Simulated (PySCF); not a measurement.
SiGe2H6ClF

SiGe2H6ClF is a small molecule, neutral, singlet. The structure, one conformer, was relaxed in the gas phase by PBE0-D3(BJ)/def2-SVP. No frequency run checks that it is a minimum.

SMILES: F[Si](Cl)([GeH3])[GeH3]

```xyz
11

Si   -0.101   -0.167   -0.977
Ge   -0.476   -1.829    0.684
Ge    0.407    2.042   -0.256
F    -1.422   -0.108   -1.930
Cl    1.475   -0.809   -2.167
H    -1.691   -1.450    1.549
H    -0.731   -3.183    0.003
H     0.770   -1.929    1.582
H     0.677    2.935   -1.477
H    -0.761    2.623    0.561
H     1.663    1.993    0.633
```
Atom numbers follow the order of the file, from 1.

Shieldings: GIAO PBE0/pcSseg-1. Shifts are against computed references at the same level: H TMS (σ 31.27 ppm), Si TMS (σ 352.0 ppm). Core levels by delta-SCF with SCAN, pcX-2 on the ionised atom and pcseg-1 elsewhere, spin-free X2C (2p3/2 is the spin-free 2p value less a third of a first-order spin-orbit splitting); from the vacuum level, for chosen atoms.

(1) Give the shieldings and core levels atom by atom.

(2) By CAM-B3LYP/def2-SVPD (TDDFT singlets, Tamm-Dancoff triplets, ionisation by delta-SCF), where does absorption start, and what does vertical ionisation take?

Answers

(1) 
| atoms | bonded to | σ (ppm) | δ (ppm) | core level (eV) |
| --- | --- | --- | --- | --- |
| Si1 | 1 Cl + 1 F + 2 Ge | 281.0 | 71.0 | 2p3/2 108.27 |
| Ge2 Ge3 | 1 Si + 3 H | 1658.4 | - | - |
| F4 | 1 Si | 327.7 | - | 1s 692.23 |
| Cl5 | 1 Si | 836.5 | - | 2p3/2 205.95 |
| H6 H7 H8 | 1 Ge | 27.56 | 3.71 | - |
| H9 H10 H11 | 1 Ge | 27.55 | 3.71 | - |

Values are those of this one static structure, with the three H of a rotating XH3 group averaged; atoms that internal rotation interchanges would show their mean in an NMR spectrum.

(2) The lowest singlet lies at 5.98 eV (f 0.046), the strongest of the first 6 at 6.89 eV (f 0.486), the lowest triplet at 5.34 eV; vertical ionisation takes 9.74 eV.

Shieldings and excitations lack spin-orbit coupling, which matters at and next to atoms heavier than Zn.

Timing: 3 timed runs behind this (inputs of 11 atoms) took 28 s to 1.9 min of wall time each, on one thread of Arm Neoverse V1. Of these: PBE0/pcSseg-1 NMR shielding, 42 s; TDDFT CAM-B3LYP/def2-SVPD, 1.9 min. Each time covers all that its run computed. The hosts were shared with other jobs, which can slow a run.
